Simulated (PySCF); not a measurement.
PySCF job for C₃H₆F₂Si, SMILES F[SiH2]C1(F)CC1, PBE/def2-TZVP. Geometry optimised at B3LYP-D3(BJ)/def2-SVP. The structure was generated by enumeration, and PubChem lists no compound with its InChIKey, so it may never have been made. Other conformers were not sampled.

```python
import numpy as np
from pyscf import gto, scf, dft, lo
from pyscf.data import radii
from pyscf.prop.polarizability import rks as pol

mol = gto.M(
    atom='''
    F     0.87698232    1.92062294    0.00000000
    Si   -0.58042213    1.18130240   -0.00000000
    C    -0.20083631   -0.65263277    0.00000000
    F    -1.36137291   -1.41105117   -0.00000000
    C     0.96097440   -1.23958947   -0.75364739
    C     0.96097440   -1.23958948    0.75364739
    H    -1.31685177    1.58467483    1.22529205
    H    -1.31685176    1.58467483   -1.22529204
    H     1.63678392   -0.56301606   -1.28482875
    H     0.75944294   -2.18841338   -1.25807950
    H     1.63678391   -0.56301606    1.28482875
    H     0.75944293   -2.18841338    1.25807950
    ''',
    basis='def2-TZVP',
    charge=0,
    spin=0,
    symmetry=True,
    max_memory=1600,
    verbose=4,
)
mf = dft.RKS(mol, xc='pbe').density_fit(auxbasis='def2-universal-jkfit')
mf.grids.level = 3
mf.conv_tol = 1e-10
mf.max_cycle = 100
mf.kernel()
mf.analyze()

# [left out here: the lines that compute and print the populations, bond orders and multipoles]
```

Program output:

```
PySCF version 2.14.0

[INPUT] verbose = 4
[INPUT] num. atoms = 12
[INPUT] num. electrons = 56
[INPUT] charge = 0
[INPUT] spin (= nelec alpha-beta = 2S) = 0
[INPUT] symmetry True subgroup None
[INPUT] Mole.unit = angstrom
[INPUT] Symbol           X                Y                Z      unit          X                Y                Z       unit  Magmom
[INPUT]  1 F      0.876982320000   1.920622940000   0.000000000000 AA    1.657256400886   3.629451345157   0.000000000000 Bohr   0.0
[INPUT]  2 Si    -0.580422130000   1.181302400000   0.000000000000 AA   -1.096838862337   2.232338006291   0.000000000000 Bohr   0.0
[INPUT]  3 C     -0.200836310000  -0.652632770000   0.000000000000 AA   -0.379525621768  -1.233297195216   0.000000000000 Bohr   0.0
[INPUT]  4 F     -1.361372910000  -1.411051170000   0.000000000000 AA   -2.572621953302  -2.666500259047   0.000000000000 Bohr   0.0
[INPUT]  5 C      0.960974400000  -1.239589470000  -0.753647390000 AA    1.815978428718  -2.342484605195  -1.424187161593 Bohr   0.0
[INPUT]  6 C      0.960974400000  -1.239589480000   0.753647390000 AA    1.815978428718  -2.342484624092   1.424187161593 Bohr   0.0
[INPUT]  7 H     -1.316851770000   1.584674830000   1.225292050000 AA   -2.488489191949   2.994601425192   2.315466397107 Bohr   0.0
[INPUT]  8 H     -1.316851760000   1.584674830000  -1.225292040000 AA   -2.488489173051   2.994601425192  -2.315466378210 Bohr   0.0
[INPUT]  9 H      1.636783920000  -0.563016060000  -1.284828750000 AA    3.093073333892  -1.063946157132  -2.427974454467 Bohr   0.0
[INPUT] 10 H      0.759442940000  -2.188413380000  -1.258079500000 AA    1.435139163834  -4.135501935534  -2.377425697930 Bohr   0.0
[INPUT] 11 H      1.636783910000  -0.563016060000   1.284828750000 AA    3.093073314995  -1.063946157132   2.427974454467 Bohr   0.0
[INPUT] 12 H      0.759442930000  -2.188413380000   1.258079500000 AA    1.435139144937  -4.135501935534   2.377425697930 Bohr   0.0

nuclear repulsion = 307.958342098084
[...]
MO #212 (A' #126), energy= 7.14994991359605 occ= 0
MO #213 (A" #87), energy= 8.15601027628948 occ= 0
MO #214 (A' #127), energy= 8.17104357483018 occ= 0
MO #215 (A' #128), energy= 8.20747699847016 occ= 0
MO #216 (A" #88), energy= 8.26265685641676 occ= 0
MO #217 (A" #89), energy= 8.39926943037407 occ= 0
MO #218 (A' #129), energy= 8.41803688443997 occ= 0
MO #219 (A' #130), energy= 8.58067191091867 occ= 0
MO #220 (A" #90), energy= 8.60684998715215 occ= 0
MO #221 (A' #131), energy= 8.7144727305865 occ= 0
MO #222 (A' #132), energy= 8.84210857889939 occ= 0
MO #223 (A' #133), energy= 11.2643287018043 occ= 0
MO #224 (A' #134), energy= 22.090532009699 occ= 0
MO #225 (A" #91), energy= 22.1168705368687 occ= 0
MO #226 (A' #135), energy= 22.1926914852356 occ= 0
MO #227 (A' #136), energy= 56.4470668279854 occ= 0
MO #228 (A' #137), energy= 56.7692992858981 occ= 0
 ** Mulliken pop on meta-lowdin orthogonal AOs  **
 ** Mulliken pop  **
pop of  0 F 1s            1.99995
pop of  0 F 2s            1.84966
pop of  0 F 3s            0.00163
pop of  0 F 4s            0.00043
pop of  0 F 5s            0.00004
pop of  0 F 2px           1.79704
pop of  0 F 2py           1.89530
pop of  0 F 2pz           1.92833
pop of  0 F 3px           0.00089
pop of  0 F 3py           0.00189
pop of  0 F 3pz           0.00267
pop of  0 F 4px           0.00073
pop of  0 F 4py           0.00026
pop of  0 F 4pz           0.00010
pop of  0 F 3dxy          0.00260
pop of  0 F 3dyz          0.00041
pop of  0 F 3dz^2         0.00107
pop of  0 F 3dxz          0.00130
pop of  0 F 3dx2-y2       0.00220
pop of  0 F 4dxy          0.00047
pop of  0 F 4dyz          0.00008
pop of  0 F 4dz^2         0.00020
pop of  0 F 4dxz          0.00020
pop of  0 F 4dx2-y2       0.00038
pop of  0 F 4f-3          0.00010
pop of  0 F 4f-2          0.00002
pop of  0 F 4f-1          0.00001
pop of  0 F 4f+0          0.00002
pop of  0 F 4f+1          0.00005
pop of  0 F 4f+2          0.00001
pop of  0 F 4f+3          0.00005
pop of  1 Si 1s           1.99998
pop of  1 Si 2s           1.99956
pop of  1 Si 3s           1.02739
pop of  1 Si 4s           0.00653
pop of  1 Si 5s           0.00041
pop of  1 Si 2px          1.99978
pop of  1 Si 2py          1.99979
pop of  1 Si 2pz          1.99980
pop of  1 Si 3px          0.49236
pop of  1 Si 3py          0.62454
pop of  1 Si 3pz          0.85516
pop of  1 Si 4px          0.01268
pop of  1 Si 4py          0.01121
pop of  1 Si 4pz          0.01144
pop of  1 Si 5px          0.00158
pop of  1 Si 5py          0.00156
pop of  1 Si 5pz          0.00058
pop of  1 Si 6px          0.00015
pop of  1 Si 6py          0.00014
pop of  1 Si 6pz          0.00008
pop of  1 Si 3dxy         0.00641
pop of  1 Si 3dyz         0.00609
pop of  1 Si 3dz^2        0.00547
pop of  1 Si 3dxz         0.01559
pop of  1 Si 3dx2-y2      0.01135
pop of  1 Si 4dxy         0.00324
pop of  1 Si 4dyz         0.00147
pop of  1 Si 4dz^2        0.00184
pop of  1 Si 4dxz         0.00268
pop of  1 Si 4dx2-y2      0.00242
pop of  1 Si 4f-3         0.00070
pop of  1 Si 4f-2         0.00047
pop of  1 Si 4f-1         0.00039
pop of  1 Si 4f+0         0.00023
pop of  1 Si 4f+1         0.00099
pop of  1 Si 4f+2         0.00035
pop of  1 Si 4f+3         0.00083
pop of  2 C 1s            1.99986
pop of  2 C 2s            0.99666
pop of  2 C 3s            0.00398
pop of  2 C 4s            0.00145
pop of  2 C 5s            0.00020
pop of  2 C 2px           0.74590
pop of  2 C 2py           1.03670
pop of  2 C 2pz           1.13978
pop of  2 C 3px           0.00624
pop of  2 C 3py           0.00385
pop of  2 C 3pz           0.00255
pop of  2 C 4px           0.00060
pop of  2 C 4py           0.00161
pop of  2 C 4pz           0.00023
pop of  2 C 3dxy          0.00302
pop of  2 C 3dyz          0.00116
pop of  2 C 3dz^2         0.00199
pop of  2 C 3dxz          0.00304
pop of  2 C 3dx2-y2       0.00447
pop of  2 C 4dxy          0.00071
pop of  2 C 4dyz          0.00055
pop of  2 C 4dz^2         0.00019
pop of  2 C 4dxz          0.00012
pop of  2 C 4dx2-y2       0.00038
pop of  2 C 4f-3          0.00094
pop of  2 C 4f-2          0.00007
pop of  2 C 4f-1          0.00043
pop of  2 C 4f+0          0.00033
pop of  2 C 4f+1          0.00047
pop of  2 C 4f+2          0.00012
pop of  2 C 4f+3          0.00052
pop of  3 F 1s            1.99995
pop of  3 F 2s            1.85035
pop of  3 F 3s            0.00401
pop of  3 F 4s            0.00046
pop of  3 F 5s            0.00002
pop of  3 F 2px           1.65188
pop of  3 F 2py           1.81573
pop of  3 F 2pz           1.95559
pop of  3 F 3px           0.00199
pop of  3 F 3py           0.00288
pop of  3 F 3pz           0.00262
pop of  3 F 4px           0.00008
pop of  3 F 4py           0.00013
pop of  3 F 4pz           0.00009
pop of  3 F 3dxy          0.00212
pop of  3 F 3dyz          0.00036
pop of  3 F 3dz^2         0.00092
pop of  3 F 3dxz          0.00076
pop of  3 F 3dx2-y2       0.00137
pop of  3 F 4dxy          0.00022
pop of  3 F 4dyz          0.00004
pop of  3 F 4dz^2         0.00011
pop of  3 F 4dxz          0.00005
pop of  3 F 4dx2-y2       0.00015
pop of  3 F 4f-3          0.00009
pop of  3 F 4f-2          0.00003
pop of  3 F 4f-1          0.00002
pop of  3 F 4f+0          0.00002
pop of  3 F 4f+1          0.00005
pop of  3 F 4f+2          0.00001
pop of  3 F 4f+3          0.00005
pop of  4 C 1s            1.99985
pop of  4 C 2s            1.00146
pop of  4 C 3s            0.00265
pop of  4 C 4s            0.00114
pop of  4 C 5s            0.00010
pop of  4 C 2px           1.09460
pop of  4 C 2py           1.12720
pop of  4 C 2pz           1.00196
pop of  4 C 3px           0.00284
pop of  4 C 3py           0.00313
pop of  4 C 3pz           0.00421
pop of  4 C 4px           0.00050
pop of  4 C 4py           0.00071
pop of  4 C 4pz           0.00035
pop of  4 C 3dxy          0.00150
pop of  4 C 3dyz          0.00083
pop of  4 C 3dz^2         0.00229
pop of  4 C 3dxz          0.00174
pop of  4 C 3dx2-y2       0.00075
pop of  4 C 4dxy          0.00019
pop of  4 C 4dyz          0.00033
pop of  4 C 4dz^2         0.00021
pop of  4 C 4dxz          0.00022
pop of  4 C 4dx2-y2       0.00035
pop of  4 C 4f-3          0.00037
pop of  4 C 4f-2          0.00061
pop of  4 C 4f-1          0.00011
pop of  4 C 4f+0          0.00042
pop of  4 C 4f+1          0.00031
pop of  4 C 4f+2          0.00050
pop of  4 C 4f+3          0.00010
pop of  5 C 1s            1.99985
pop of  5 C 2s            1.00146
pop of  5 C 3s            0.00265
pop of  5 C 4s            0.00114
pop of  5 C 5s            0.00010
pop of  5 C 2px           1.09460
pop of  5 C 2py           1.12720
pop of  5 C 2pz           1.00196
pop of  5 C 3px           0.00284
pop of  5 C 3py           0.00313
pop of  5 C 3pz           0.00421
pop of  5 C 4px           0.00050
pop of  5 C 4py           0.00071
pop of  5 C 4pz           0.00035
pop of  5 C 3dxy          0.00150
pop of  5 C 3dyz          0.00083
pop of  5 C 3dz^2         0.00229
pop of  5 C 3dxz          0.00174
pop of  5 C 3dx2-y2       0.00075
pop of  5 C 4dxy          0.00019
pop of  5 C 4dyz          0.00033
pop of  5 C 4dz^2         0.00021
pop of  5 C 4dxz          0.00022
pop of  5 C 4dx2-y2       0.00035
pop of  5 C 4f-3          0.00037
pop of  5 C 4f-2          0.00061
pop of  5 C 4f-1          0.00011
pop of  5 C 4f+0          0.00042
pop of  5 C 4f+1          0.00031
pop of  5 C 4f+2          0.00050
pop of  5 C 4f+3          0.00010
pop of  6 H 1s            1.08873
pop of  6 H 2s            0.00422
pop of  6 H 3s            0.00095
pop of  6 H 2px           0.00093
pop of  6 H 2py           0.00046
pop of  6 H 2pz           0.00304
pop of  7 H 1s            1.08873
pop of  7 H 2s            0.00422
pop of  7 H 3s            0.00095
pop of  7 H 2px           0.00093
pop of  7 H 2py           0.00046
pop of  7 H 2pz           0.00304
pop of  8 H 1s            0.85885
pop of  8 H 2s            0.00463
pop of  8 H 3s            0.00273
pop of  8 H 2px           0.00037
pop of  8 H 2py           0.00035
pop of  8 H 2pz           0.00029
pop of  9 H 1s            0.85226
pop of  9 H 2s            0.00510
pop of  9 H 3s            0.00281
pop of  9 H 2px           0.00017
pop of  9 H 2py           0.00049
pop of  9 H 2pz           0.00030
pop of  10 H 1s           0.85885
pop of  10 H 2s           0.00463
pop of  10 H 3s           0.00273
pop of  10 H 2px          0.00037
pop of  10 H 2py          0.00035
pop of  10 H 2pz          0.00029
pop of  11 H 1s           0.85226
pop of  11 H 2s           0.00510
pop of  11 H 3s           0.00281
pop of  11 H 2px          0.00017
pop of  11 H 2py          0.00049
pop of  11 H 2pz          0.00030
 [note: PySCF takes these on meta-Lowdin orbitals]
 ** Mulliken atomic charges  **
charge of    0F =     -0.48810
charge of    1Si =      0.89475
charge of    2C =      0.04186
charge of    3F =     -0.29214
charge of    4C =     -0.25151
charge of    5C =     -0.25151
charge of    6H =     -0.09833
charge of    7H =     -0.09833
charge of    8H =      0.13279
charge of    9H =      0.13887
charge of   10H =      0.13279
charge of   11H =      0.13887
Dipole moment(X, Y, Z, Debye):  0.44813, -0.45329,  0.00000
Mulliken charges [-0.3049  0.4179  0.1688 -0.1962 -0.2644 -0.2644 -0.0323 -0.0323  0.127
  0.1269  0.127   0.1269] spin [0. 0. 0. 0. 0. 0. 0. 0. 0. 0. 0. 0.]
lowdin charges [-0.0025  0.243  -0.454   0.1452 -0.2154 -0.2154 -0.0328 -0.0328  0.1396
  0.1428  0.1396  0.1428] spin [0. 0. 0. 0. 0. 0. 0. 0. 0. 0. 0. 0.]
meta_lowdin charges [-0.4881  0.8948  0.0419 -0.2921 -0.2515 -0.2515 -0.0983 -0.0983  0.1328
  0.1389  0.1328  0.1389] spin [0. 0. 0. 0. 0. 0. 0. 0. 0. 0. 0. 0.]
IAO charges [-0.5243  1.051  -0.0071 -0.3008 -0.3085 -0.3085 -0.1315 -0.1315  0.1618
  0.1687  0.1618  0.1687] spin [0. 0. 0. 0. 0. 0. 0. 0. 0. 0. 0. 0.]
bond order F1-Si2: Mayer 1.094, Wiberg (Lowdin) 1.694
bond order Si2-C3: Mayer 0.996, Wiberg (Lowdin) 1.051
bond order Si2-F4: Mayer 0.037, Wiberg (Lowdin) 0.120
bond order C3-F4: Mayer 1.025, Wiberg (Lowdin) 1.614
bond order Si2-C5: Mayer 0.038, Wiberg (Lowdin) 0.145
bond order C3-C5: Mayer 0.921, Wiberg (Lowdin) 1.226
bond order Si2-C6: Mayer 0.038, Wiberg (Lowdin) 0.145
bond order C3-C6: Mayer 0.921, Wiberg (Lowdin) 1.226
bond order C5-C6: Mayer 1.013, Wiberg (Lowdin) 1.285
bond order Si2-H7: Mayer 0.926, Wiberg (Lowdin) 0.932
bond order Si2-H8: Mayer 0.926, Wiberg (Lowdin) 0.932
bond order C5-H9: Mayer 0.934, Wiberg (Lowdin) 0.862
bond order C5-H10: Mayer 0.940, Wiberg (Lowdin) 0.856
bond order C6-H11: Mayer 0.934, Wiberg (Lowdin) 0.862
bond order C6-H12: Mayer 0.940, Wiberg (Lowdin) 0.856
dipole / D [ 0.4481 -0.4533  0.    ] traceless quadrupole (Buckingham) / D A [[-1.5685 -5.7323 -0.    ]
 [-5.7323 -0.898   0.    ]
 [-0.      0.      2.4665]]
ESP charges [-0.2091  0.3262  0.1244 -0.1707 -0.3428 -0.3428 -0.0408 -0.0408  0.1679
  0.1804  0.1679  0.1804]
Isotropic polarizability 60.3266165124
Polarizability anisotropy 5.42155879361
 [note: PySCF takes this from the diagonal elements only (59.10, 63.88, 58.00 bohr^3); it leaves out the xy element, -7.22 bohr^3, so the true anisotropy is much larger]
```

Self-consistency was reached.

Cost: about 2.9 core-minutes (a rough figure).
